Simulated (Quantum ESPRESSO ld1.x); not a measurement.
Values are calculated unless marked as measured or tabulated.
Species: the astatine ion At2+. Configuration: [Hg] 6p3. Level of theory: Dirac Kohn-Sham, LDA (Slater exchange, VWN5 correlation), spin-unpolarised, spherical densities, point nucleus; open shells fill j = l - 1/2 first (ld1.x of Quantum ESPRESSO 7.5).

Normalised radial functions P(r) = r R(r) (large component), r in bohr:

r,5s1/2,5p1/2,5p3/2
0.0009241,0.1042,0.0143,0.0018
0.001458,0.1409,0.0223,0.0041
0.002282,0.1833,0.0356,0.0094
0.003601,0.2260,0.0587,0.0210
0.005636,0.2508,0.0975,0.0450
0.008892,0.2258,0.1615,0.0927
0.01392,0.1087,0.2512,0.1730
0.02196,-0.1218,0.3433,0.2810
0.03437,-0.3524,0.3414,0.3438
0.05422,-0.2909,0.0917,0.2010
0.08487,0.2305,-0.3629,-0.2198
0.1339,0.5213,-0.4312,-0.4697
0.2096,-0.2949,0.3522,0.1361
0.3307,-0.6893,0.6409,0.6874
0.5175,0.7096,-0.6141,-0.2964
0.8166,1.3129,-1.2901,-1.2400
1.278,0.4899,-0.5849,-0.7294
2.016,0.0456,-0.0763,-0.1294
3.156,0.0008,-0.0022,-0.0058
4.98,0.0000,0.0000,0.0000
7.794,0.0000,0.0000,0.0000

5s1/2: eigenvalue -204.36 eV, 4 radial nodes at r = 0.0177, 0.0717, 0.186, 0.426 bohr, <r> = 0.789 bohr, 90 % of the charge inside 1.12 bohr. 5p1/2: eigenvalue -157.22 eV, 3 radial nodes at r = 0.0598, 0.177, 0.430 bohr, <r> = 0.834 bohr, 90 % of the charge inside 1.20 bohr. 5p3/2: eigenvalue -127.12 eV, 3 radial nodes at r = 0.0688, 0.196, 0.471 bohr, <r> = 0.920 bohr, 90 % of the charge inside 1.32 bohr.

Timing: the calculation behind this took 1.9 s of wall time on one thread (processor not recorded).
